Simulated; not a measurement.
Breaking the Al1–H3 bond in AlFHI (SMILES [F][AlH][I]) (multiplicity 1 held, fragments rigid). Energies count from the point at 1.559 Å.
Geometry at that point (charge 0, multiplicity 1):
```tsv
atom	x (Å)	y (Å)	z (Å)
Al	-0.1596	-0.9343	-1.3185
F	-1.7315	-1.3350	-1.6085
H	0.9483	-1.4609	-2.2810
I	0.3153	0.4834	0.6396
```

R- and RO- levels are restricted; in cc, def2 and unpolarised 6-31G sets they are followed outwards from rest. Active spaces are followed from a long bond inwards. Levels need not reach the same state.

Frozen-core correlation. Filled d and f shells under p-block atoms count as core.

Codes used: unnamed code (Gaussian orbitals). Values without a source in brackets are computed. In def2 rows elements past Kr take small-core potentials, without spin–orbit coupling.

R-PBE/def2-TZVPP gives 107.52 kcal/mol for the energy at R = 4.989 Å.

**Question.** Predict the shift from PBE, with its sign, for: R-r2SCAN/def2-TZVPP, R-wB97X-V/def2-TZVPP, R-MP2/def2-TZVPP, R-CCSD(T)/def2-TZVPP, SC-NEVPT2 on CASSCF(2,2)/def2-TZVPP, FIC-MRCISD+Q on CASSCF(2,2)/def2-TZVPP.

**Answer.** R-r2SCAN/def2-TZVPP 9.91; R-wB97X-V/def2-TZVPP 40.91; R-MP2/def2-TZVPP 7.06; R-CCSD(T)/def2-TZVPP -29.86; SC-NEVPT2 on CASSCF(2,2)/def2-TZVPP -26.34; FIC-MRCISD+Q on CASSCF(2,2)/def2-TZVPP -21.47 kcal/mol. 3 of 6 lie above PBE; the widest gap is to R-wB97X-V/def2-TZVPP. At so long a bond restricted CCSD(T) breaks down, here falling below both multireference levels: its value reflects a failure of the method and is not the bond's true energy.

Doubts at one or more of the structures used: a restricted determinant that unrestricted orbitals would lower (R-PBE/def2-TZVPP, R-r2SCAN/def2-TZVPP, R-wB97X-V/def2-TZVPP, R-MP2/def2-TZVPP, R-CCSD(T)/def2-TZVPP); other coupled-cluster roots lie near (R-CCSD(T)/def2-TZVPP); T1 above 0.05 (R-CCSD(T)/def2-TZVPP).

The program is a first-principles code.
